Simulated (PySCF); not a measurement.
Some computed properties have been withheld. Give your best values.

Compound: Si(tBu)H3, C4H12Si.
Bonds: Si1–C2, C2–C3, C2–C4, C2–C5. Hydrogens: H15, H16, H17 on Si1; H6, H7, H8 on C3; H9, H10, H11 on C4; H12, H13, H14 on C5.

```csv
property,level,value
"rotational constants A, B, C",PBE0-D3(BJ)/def2-SVP,"4.321, 2.819, 2.819 GHz"
dipole moment,wB97X-D/def2-SVPD,0.78 D
HOMO energy,wB97X-D/def2-SVPD,?
LUMO energy,wB97X-D/def2-SVPD,2.06 eV
lowest singlet excitation,TDDFT wB97X-D/def2-SVPD,"7.66 eV (162 nm, f = 0.001)"
strongest line among the 10 lowest singlet transitions,TDDFT wB97X-D/def2-SVPD,"S4 at 8.54 eV (145 nm, f = 0.497)"
lowest triplet excitation (Tamm–Dancoff),TDA wB97X-D/def2-SVPD,?
static isotropic polarisability,wB97X-D/def2-SVPD,79.0 au
electronic spatial extent ⟨r²⟩ about the centre of nuclear charge,wB97X-D/def2-SVPD,?
13C chemical shifts (computed TMS as zero) by class,GIAO B3LYP/pcSseg-1,?
1H chemical shifts (computed TMS as zero) by class,GIAO B3LYP/pcSseg-1,"3.71 (H15/H16/H17), 1.06 (H6/H7/H8/H9/H10/H11/H12/H13/H14) ppm"
"isotropic shieldings of nuclei other than C and H, by class",GIAO B3LYP/pcSseg-1,?
core binding energies,"ΔSCF SCAN, pcX-2 on the ionised atom, pcseg-1 elsewhere, spin-free X2C, 2p3/2 from a spin–orbit splitting computed afterwards within the 2p shell",?
```

Electronic properties: PySCF, gas phase, density fitting. Isolated species at its PBE0-D3(BJ)/def2-SVP geometry, gas phase. NMR classes are plain means over equivalent atoms (diastereotopic ones count apart unless rotation or inversion swaps them), as if these changed places fast; in this geometry the members of some classes differ.

Q: Give the electronic spatial extent ⟨r²⟩ about the centre of nuclear charge.

A: 642 bohr².

Q: What are the core binding energies?

A: Si2p3/2 106.3 (Si1), C1s 290.2 (C2), C1s 290.5 (C3/C4/C5), Si1s 1846.1 (Si1) eV.

Q: The lowest triplet excitation (Tamm–Dancoff)?

A: 7.31 eV.

Q: Give the HOMO energy.

A: -9.72 eV.

Q: The isotropic shieldings of nuclei other than C and H, by class?

A: 382 (Si1) ppm.

Q: Give the 13C chemical shifts (computed TMS as zero) by class.

A: 29.8 (C3/C4/C5), 18.4 (C2) ppm.

With B = h/(8π²I), that is 505.379 GHz u Å² over I, the principal moments of inertia are 116.9, 179.3 and 179.3 u Å² (most abundant isotopes); the inertial defect Ic − Ia − Ib is -116.9 u Å² (zero for a rigid planar frame, negative otherwise). The vertical singlet–triplet gap S1 − T1 is 0.35 eV (TDDFT singlet less Tamm–Dancoff triplet; S1: HOMO→LUMO, weight 0.89; T1: HOMO→LUMO, weight 0.57, beside HOMO→LUMO+1, weight 0.31). The rotational constants are those of a nearly prolate symmetric top. The polarisability is 11.70 Å³ as a volume (1 au = 0.148185 Å³), or 1.58 au for each of the 50 electrons. In atomic units the dipole is 0.31 e·bohr (1 au = 2.5417 D). The principal polarisabilities are 76.2, 76.3 and 84.4 au; their mean is the isotropic value.

Run times: 4 timed runs behind this (inputs of 17 atoms) took 16 to 47 s of wall time each, on one thread of Arm Neoverse V1. Of these: B3LYP/pcSseg-1 NMR shielding, 16 s; PBE0-D3(BJ)/def2-SVP geometry optimisation, 37 s; TDDFT wB97X-D/def2-SVPD, 47 s. Each time covers all that its run computed. The hosts were shared with other jobs.
